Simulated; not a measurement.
Reactions of BBrH$_{4}$O$_{2}$Si, SMILES `OB(Br)O[SiH3]`.

Calculated with an electronic-structure code (gas phase, PBE0-D4/def2-TZVP geometries, no zero-point term in ΔE). CBS: MP2 limit from def2 TZ/QZ plus the TZ coupled-cluster correction, frozen cores. This one scheme is used for every species. For Br outer-core shells are correlated without core-valence functions, which leaves a few kJ/mol of doubt a bond. Scalar relativity is left out up to krypton. One conformer a species, not always the lowest.

(1) Order these by ΔE at CCSD(T)/CBS, lowest first. (Estimate.)
A. `OB(Br)O[SiH3]` + H₂O → `OB(O)O[SiH3]` + HBr
B. `OB(Br)O[SiH3]` + `CNC` → `CN(C)B(O)Br` + `O[SiH3]`
C. `OB(Br)O[SiH3]` + HCl → `[SiH3]OB(Cl)Br` + H₂O
D. `OB(Br)O[SiH3]` + `CC` → `CCB(O)O[SiH3]` + HBr
E. `OB(Br)O[SiH3]` + `[OH][Al]([F])[SH]` → `[F][Al]([SH])[O][SiH3]` + `OB(O)Br`
F. `OB(Br)O[SiH3]` + HBr → `OB(Br)Br` + `O[SiH3]`

Largest T1 diagnostic: 0.012, for `[OH][Al]([F])[SH]`.

Results:

(1) A (-43.4 kJ/mol), E (-18.0 kJ/mol), B (+7.4 kJ/mol), C (+47.2 kJ/mol), F (+63.0 kJ/mol), D (+78.0 kJ/mol).

Wall-clock times of runs on species here: PBE0-D4/def2-TZVP vibrational analysis (13 runs), 0.8 s to 2.7 min each. They ran on 2 to 4 threads of AMD EPYC 7R13 or Arm Neoverse V1 (where recorded), plus one NVIDIA H100 GPU for one of the runs. Some shared hosts and GPUs; development build.
